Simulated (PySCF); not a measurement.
C8H4N2OS2, SMILES c1oc(nn1)-c1sc2c(scc2)c1. Heavy atoms are numbered as in [cH:1]1[n:2][n:3][c:4](-[c:5]2[cH:6][c:7]3[s:8][cH:9][cH:10][c:11]3[s:12]2)[o:13]1. Hydrogens are named by the atom that carries them.

Geometry optimised at PBE0-D3(BJ)/def2-SVP. The structure was generated by enumeration, and PubChem lists no compound with its InChIKey, so it may never have been made. Other conformers were not sampled.

These are PBE/def2-SVP (PySCF) values and carry that method's errors.

ESP charges are fitted to the potential on shells at 1.4 to 2.0 van der Waals radii. Atomic charges (e), one atom of each kind:

| atom | meta-Löwdin | Mulliken | ESP fit | Löwdin |
|---|---|---|---|---|
| C1 (CH) | 0.13 | 0.15 | 0.17 | 0.02 |
| N2 | -0.17 | -0.09 | -0.30 | -0.07 |
| N3 | -0.20 | -0.10 | -0.45 | -0.09 |
| C4 | 0.24 | 0.09 | 1.12 | -0.01 |
| C5 | -0.12 | -0.13 | -0.73 | -0.20 |
| C6 (CH) | -0.12 | -0.01 | -0.02 | -0.04 |
| C7 | -0.12 | -0.05 | 0.05 | -0.21 |
| S8 | 0.26 | 0.14 | 0.02 | 0.44 |
| C9 (CH) | -0.22 | -0.10 | -0.21 | -0.18 |
| C10 (CH) | -0.14 | 0.03 | -0.41 | -0.08 |
| C11 | -0.12 | -0.05 | 0.29 | -0.21 |
| S12 | 0.26 | 0.17 | 0.03 | 0.45 |
| O13 | -0.22 | -0.16 | -0.30 | 0.03 |
| H on C1 | 0.14 | 0.04 | 0.14 | 0.03 |
| H on C6 | 0.14 | 0.02 | 0.14 | 0.05 |
| H on C9 | 0.13 | 0.05 | 0.22 | 0.03 |
| H on C10 | 0.13 | 0.00 | 0.23 | 0.04 |

Computed Mayer and Wiberg (Löwdin basis) orders of the bonds:
| bond | Mayer | Wiberg |
|---|---|---|
| C1–N2 | 1.73 | 1.91 |
| N2–N3 | 1.17 | 1.37 |
| N3–C4 | 1.71 | 1.78 |
| C4–C5 | 1.10 | 1.17 |
| C5–C6 | 1.50 | 1.52 |
| C6–C7 | 1.25 | 1.33 |
| C7–S8 | 1.08 | 1.26 |
| S8–C9 | 1.16 | 1.32 |
| C9–C10 | 1.54 | 1.64 |
| C7–C11 | 1.38 | 1.37 |
| C10–C11 | 1.27 | 1.30 |
| C5–S12 | 1.10 | 1.24 |
| C11–S12 | 1.08 | 1.27 |
| C1–O13 | 1.13 | 1.32 |
| C4–O13 | 1.20 | 1.29 |
